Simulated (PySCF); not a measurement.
C7H10Ge.
InChI=1S/C7H10Ge/c1-2-4-7-5-3-6-8-7/h3,5,7H,6,8H2,1H3/t7-/m0/s1

The closed-shell ground state was solved at several levels (PySCF, density fitting, gas phase). Isolated species at its PBE0-D3(BJ)/def2-SVP geometry, gas phase. The calculation is non-relativistic and has no spin–orbit coupling, an omission that weighs most on germanium.

```json
{"level": "B97-2/pcSseg-1", "basis functions": "210", "total energy (Eh)": "-2349.8752", "HOMO (eV)": "-6.43", "LUMO (eV)": "0.26", "gap (eV)": "6.69", "dipole (D)": "0.39"}
{"level": "CAM-B3LYP/def2-SVPD", "basis functions": "258", "total energy (Eh)": "-2349.1901", "HOMO (eV)": "-7.94", "LUMO (eV)": "1.07", "gap (eV)": "9.01", "dipole (D)": "0.38"}
{"level": "PBE0/pcSseg-1", "basis functions": "210", "total energy (Eh)": "-2348.8336", "HOMO (eV)": "-6.67", "LUMO (eV)": "0.31", "gap (eV)": "6.98", "dipole (D)": "0.39"}
```

(1) What might B3LYP/pcJ-1 (pcSseg-1 on Ge) (330 basis functions) give for the same quantities?

(2) Over all these levels, which gives the widest orbital gap and which the narrowest?

(3) How far do the dipole and the HOMO energy spread over the levels?

## Answers

(1) Total energy -2349.5365 Eh, HOMO -6.44 eV, LUMO 0.11 eV, gap 6.55 eV, dipole 0.39 D.

(2) CAM-B3LYP/def2-SVPD (range-separated hybrid) has the widest, 9.01 eV, and B3LYP/pcJ-1 (pcSseg-1 on Ge) (global hybrid, 20 % exact exchange) the narrowest, 6.55 eV. Functional and basis both differ between the two, so the spread mixes both effects.

(3) The dipole runs from 0.38 to 0.39 D (mean 0.39 D) and the HOMO from -7.94 to -6.43 eV.

Cost: 4 timed runs behind this (inputs of 18 atoms) took 70 s to 13 min of wall time each, on one thread of Arm Neoverse N1. For example: B97-2/pcSseg-1 NMR shielding, 70 s; PBE0/pcSseg-1 NMR shielding, 74 s; TDDFT CAM-B3LYP/def2-SVPD, 13 min. Each time covers all that its run computed. The hosts were shared with other jobs, which can slow a run.
